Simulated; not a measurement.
Results of a calculation; reference values are marked as such.
Exchange energies: the exact (Fock) value of the Kohn-Sham orbitals and density-functional approximations, as 100 (|E| - |E exact|)/|E exact|, negative where the magnitude is too small. Species: Ac3+ [Rn]; Xe3+ [Kr] 4d10 5s2 5p3. Level of theory: non-relativistic Kohn-Sham, exchange-only B88, spin-polarised, spherical densities, point nucleus (a radial shooting solver on a logarithmic mesh with Libxc functionals). Every spin shell is full or empty, so the densities are truly spherical. Functionals are evaluated on that one density, not self-consistently.

functional,Ac3+,Xe3+
exact (hartree),-407.900,-178.128
LDA,-3.68,-4.73
PW91,0.00,-0.02
PW86,-0.47,-0.23
WC,-0.64,-0.84
SOGGA,-1.78,-2.23
G96,+0.43,+0.35
APBE,+0.18,+0.28
revTPSS,-0.94,-0.94
r2SCAN,-0.24,-0.13
MS2,-0.71,-0.61

Of two timed runs behind this, the shorter took 0.23 s of wall time and the longer 0.3 s, on one thread (processor not recorded).
